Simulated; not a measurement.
Reaction (redistribution): `C[N]([SiH3])[GaH2]` + `COB(S)O[SiH3]` → `[SiH3]OB(S)O[SiH3]` + `C[N](C)[GaH2]`

Program: an electronic-structure code. Geometries: PBE0-D4/def2-TZVP. ΔE: electronic, gas phase. CCSD(T)/CBS is the MP2 limit (def2-TZVPP, def2-QZVPP) plus CCSD(T) − MP2 in def2-TZVPP, frozen cores. DFT in def2-TZVPP. B3LYP here is the variant with VWN-RPA as its local correlation; programs differ in this. For Ga outer-core shells are correlated without core-valence functions, which leaves a few kJ/mol of doubt a bond. Scalar relativity is left out up to krypton. Each species was taken in one conformer, which may not be the lowest.

```json
{"level": "PBE0-D4", "ΔE (kcal/mol)": "-13.1", "difference from CCSD(T)/CBS": "0.6"}
{"level": "B3LYP-D4", "ΔE (kcal/mol)": "-13.9", "difference from CCSD(T)/CBS": "-0.2"}
{"level": "ωB97X-V", "ΔE (kcal/mol)": "-13.1", "difference from CCSD(T)/CBS": "0.6"}
{"level": "ωB97M-V", "ΔE (kcal/mol)": "-13.1", "difference from CCSD(T)/CBS": "0.6"}
{"level": "PBE0", "ΔE (kcal/mol)": "-12.9", "difference from CCSD(T)/CBS": "0.8"}
{"level": "B3LYP", "ΔE (kcal/mol)": "-13.7", "difference from CCSD(T)/CBS": "0.0"}
{"level": "MP2/def2-TZVPP", "ΔE (kcal/mol)": "-13.7", "difference from CCSD(T)/CBS": "0.0"}
{"level": "CCSD(T)/def2-TZVPP", "ΔE (kcal/mol)": "-13.2", "difference from CCSD(T)/CBS": "0.5"}
{"level": "SCS-MP2/def2-QZVPP", "ΔE (kcal/mol)": "-13.8", "difference from CCSD(T)/CBS": "-0.1"}
{"level": "CCSD/CBS(def2)", "ΔE (kcal/mol)": "-13.9", "difference from CCSD(T)/CBS": "-0.2"}
{"level": "CCSD(T)/CBS", "ΔE (kcal/mol)": "-13.7", "difference from CCSD(T)/CBS": "0"}
```

Largest T1 diagnostic among the species: 0.015.

CCSD(T)/CBS has its own doubt, a few kJ/mol and more with outer-core shells, so smaller differences from it don't rank the levels.

Wall times of runs on species here (12 to 13 atoms): PBE0-D4/def2-TZVPP single point (4 runs), 3.2 to 4.2 s each on 2 to 4 threads, plus one NVIDIA H100 GPU for 2 of the runs; wB97X-V/def2-TZVPP single point (4 runs), 4.7 to 11 s each on 2 to 4 threads, plus one NVIDIA H100 GPU for 2 of the runs; B97M-V/def2-TZVPP single point (2 runs), 11 s each on 4 threads; PBE0-D4/def2-TZVP vibrational analysis (2 runs), 2.7 to 2.8 min each on 4 threads. They ran on various AMD EPYC and Arm Neoverse processors. The hosts and some GPUs were shared, so the times are rough. The program was a development build.
